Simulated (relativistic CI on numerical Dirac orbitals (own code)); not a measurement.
# Pa3+: O4,5 absorption edge

Computed with this model: Dirac-Coulomb-Breit CI, KLI orbitals optimised for each configuration, a model potential for QED, valence Slater integrals scaled by 0.8, multiplet model of core-to-valence dipole absorption; configurations [Rn] 5f2 → [Xe] 4f14 5d9 5f3 6s2 6p6; 300 K; Lorentzian 1 eV and Gaussian 0.3 eV FWHM. Energies are those of the free ion, without screening or charge transfer. The branching ratio is the share of the lower-energy edge in the whole absorption, uncertain by about 0.02 where the edges overlap. S is read from ⟨S²⟩ = S(S + 1).

Field parameters in Wybourne normalisation; cubic f-shell fields have B⁴₄ = √(5/14) B⁴₀ and B⁶₄ = −√(7/2) B⁶₀. The field is a parameter set, without covalency.

Computed curve for free ion, scaled to 100 at the maximum (points under 2 are left out and the grid is thinned):

Energy (eV), Intensity and a bar:
```
    92.50        2.3 
    93.00        3.4 
    93.25        4.3 #
    93.75        7.3 ##
    94.00        8.8 ##
    94.50        9.5 ##
    94.75        9.7 ##
    95.25        9.2 ##
    95.50        8.8 ##
    96.00        8.3 ##
    96.25        8.8 ##
    96.75        6.3 #
    97.25        3.6 
    97.50        3.0 
    98.00        2.5 
    98.25        2.5 
    98.75        2.8 
    99.00        3.1 
    99.50        3.9 #
    99.75        4.3 #
   100.25        5.1 #
   100.50        5.8 #
   101.00        8.5 ##
   101.25       10.6 ###
   101.75       17.0 #####
   102.25       34.0 ##########
   102.50       50.3 ###############
   103.00       68.4 ####################
   103.25       56.6 #################
   103.75       25.9 #######
   104.00       17.7 #####
   104.50       10.3 ##
   104.75        8.8 ##
   105.25        7.7 ##
   105.50        8.2 ##
   106.00       11.3 ###
   106.50       12.3 ###
   106.75       10.9 ###
   107.25       10.2 ##
   107.50       11.3 ###
   108.00       16.6 ####
   108.25       21.7 ######
   108.75       45.9 #############
   109.00       68.5 ####################
   109.50      100.0 ##############################
   109.75       92.8 ############################
   110.25       63.7 ###################
   110.50       64.6 ###################
   111.00       88.3 ##########################
   111.50       53.1 ################
   111.75       34.5 ##########
   112.25       17.0 #####
   112.50       12.9 ###
   113.00        7.9 ##
   113.25        6.4 #
   113.75        4.6 #
   114.00        3.9 #
   114.50        3.0 
   114.75        2.7 
   115.25        2.2
```

The ground state has S = 0.94, and the centroid lies at 106.82 eV.
